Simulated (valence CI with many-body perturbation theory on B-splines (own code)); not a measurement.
**Energy levels of Rf⁶³⁺**

Method: relativistic CI+MBPT: five valence electrons over a frozen Dirac-Fock core [Kr], radial functions for each j: 7 s, 7 p, 8 d, 6 f, 4 g, 1 h, with the one-electron correlation potential Σ1 (screened to all orders), the two-electron term Σ2, the three-electron term Σ3, Breit, model QED; selected single and double excitations, second order for the rest (own B-spline code, finite nucleus).

The last digits are not significant, and no measured levels were compared; by estimate large intervals hold to a few tenths of a per cent, small ones and those within an open d or f shell to about a per cent. The list stops below the first excitations out of the core. Only levels of the ground parity were solved; by the run's estimate the other parity begins above the list, which can be wrong where configurations are misplaced.

Levels 1 to 22 of 22, with energies above the lowest level, (4d3/2^4 4d5/2) J=5/2. "Leading %" is the weight of the configuration and term that name the level; weights of strongly mixed levels are sums over their largest components and can fall short. In the jj column 3d3/2^4 stands for four electrons in 3d with j = 3/2. Lifetimes count E1, E2, E3, M1 and M2 decay at the calculated energies, and are blank where another channel may lead or the interval is too uncertain; long ones can be off by a factor of two.

```
No.  Configuration  Term     J  E (cm⁻¹)  Leading %               Leading jj      g  Lifetime
  1            4d5    2D   5/2         0         28     4d3/2^4 4d5/2 (99 %)  1.220          
  2            4d5    6S   5/2    800450         28   4d3/2^3 4d5/2^2 (99 %)  1.313   68.5 ns
  3            4d5    4G   7/2    856900         29  4d3/2^3 4d5/2^2 (100 %)  1.169    158 ns
  4            4d5    4D   3/2    866770         37  4d3/2^3 4d5/2^2 (100 %)  1.105   78.2 ns
  5            4d5    2H  11/2    867970         48  4d3/2^3 4d5/2^2 (100 %)  1.087          
  6            4d5    2G   9/2    894880         38   4d3/2^3 4d5/2^2 (99 %)  1.125   92.8 μs
  7            4d5    2D   5/2    915380         42   4d3/2^3 4d5/2^2 (99 %)  1.117   6.04 μs
  8            4d5    2F   7/2    934690         40   4d3/2^3 4d5/2^2 (99 %)  1.052   3.90 μs
  9            4d5    2S   1/2    941070         37   4d3/2^3 4d5/2^2 (98 %)  1.687   26.8 μs
 10            4d5    2D   3/2   1033000         68   4d3/2^3 4d5/2^2 (98 %)  0.811   1.41 μs
 11            4d5    6S   5/2   1649800         40   4d3/2^2 4d5/2^3 (99 %)  1.346   37.9 ns
 12            4d5    4D   7/2   1697600         52  4d3/2^2 4d5/2^3 (100 %)  1.208   64.1 ns
 13            4d5    4G  11/2   1703400         52  4d3/2^2 4d5/2^3 (100 %)  1.093   95.9 ns
 14            4d5    4G   9/2   1711400         66   4d3/2^2 4d5/2^3 (99 %)  1.141   95.7 ns
 15            4d5    2I  13/2   1732900        100  4d3/2^2 4d5/2^3 (100 %)  1.066    495 ns
 16            4d5    4D   1/2   1734000         79   4d3/2^2 4d5/2^3 (99 %)  0.400   51.0 ns
 17            4d5    4P   3/2   1743700         54   4d3/2^2 4d5/2^3 (99 %)  1.154   41.7 ns
 18            4d5    2F   5/2   1747200         42   4d3/2^2 4d5/2^3 (99 %)  1.018   71.0 ns
 19            4d5    2H   9/2   1777600         52  4d3/2^2 4d5/2^3 (100 %)  1.100   67.4 ns
 20            4d5    2G   7/2   1788400         61  4d3/2^2 4d5/2^3 (100 %)  0.981    203 ns
 21            4d5    2D   3/2   1795700         81   4d3/2^2 4d5/2^3 (98 %)  0.866    157 ns
 22            4d5    4F   5/2   1796400         66   4d3/2^2 4d5/2^3 (99 %)  1.051   59.6 ns
```

The ionisation energy to 4d4 3P_0 of the next ion comes out as 4289.2 eV (NIST: 4287 ± 19 eV (theoretical)). All 22 levels together are meant to be complete up to 1818700 cm⁻¹.

Cost: the calculation behind this took 2.4 min on one thread of Intel Xeon 6975P-C (Granite Rapids). The host was shared with other jobs, which can slow a run.
